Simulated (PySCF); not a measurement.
[Dy(MeCN)]3+ at several levels of theory

Computed with PySCF 2.14.0 (density fitting, no spin-orbit coupling) at the geometry relaxed with PBE0:

```xyz
7
[Dy(MeCN)]3+ (singlet in the valence; each metal's 4f electrons, 9 of them, lie in its core potential, out of spins and levels)
Dy    0.0000    0.0000   -0.4317
N     0.0000    0.0000    1.6918
C     0.0000    0.0000    2.8811
C    -0.0001    0.0000    4.2792
H    -1.0500    0.0000    4.6612
H     0.5249   -0.9093    4.6612
H     0.5249    0.9093    4.6612
```

| level | basis | state | HOMO (eV) | gap (eV) | charge on Dy1 (e) | population of f-type functions on Dy1 (polarisation alone where 4f lies in the core) | dipole about the centre of mass (D) | largest force component (eV/Å) |
| --- | --- | --- | --- | --- | --- | --- | --- | --- |
| PBE0 | Dy lcecp-1-SVP with ECP55, N def2-SVP, C def2-SVP, H def2-SVP | singlet | -24.30 | 5.69 | 2.33 | 0.03 | 6.25 | 0.01 |
| M06-L | the same | singlet | -23.17 | 4.17 | 2.37 | 0.02 | 6.29 | 0.67 |
| PBE0 | Dy lcecp-1-TZVP with ECP55, N def2-TZVP, C def2-TZVP, H def2-TZVP | singlet | -24.25 | 5.71 | 2.46 | 0.02 | 6.31 | 0.72 |

In the lcecp rows the 4f levels are missing from HOMO and gap, and the state counts the valence alone.

Charges are Mulliken's, which hang on the basis. The relaxation used the grid (50, 194), these runs (75, 302) or, all-electron (x2c bases, spin-free X2C Hamiltonian), (99, 590).

(1) What does BLYP with Dy lcecp-1-SVP with ECP55, N def2-SVP, C def2-SVP, H def2-SVP give here?

An lcecp potential fixes the number of 4f electrons, so in runs with it no electron can move into or out of that shell.

Answers

(1) state singlet, HOMO (eV) -22.98, gap (eV) 3.42, charge on Dy1 (e) 2.23, population of f-type functions on Dy1 (polarisation alone where 4f lies in the core) 0.02, dipole about the centre of mass (D) 7.12, largest force component (eV/Å) 1.33. Time: 4 s on 2 threads of Arm Neoverse V1 (shared host), from an already converged density.
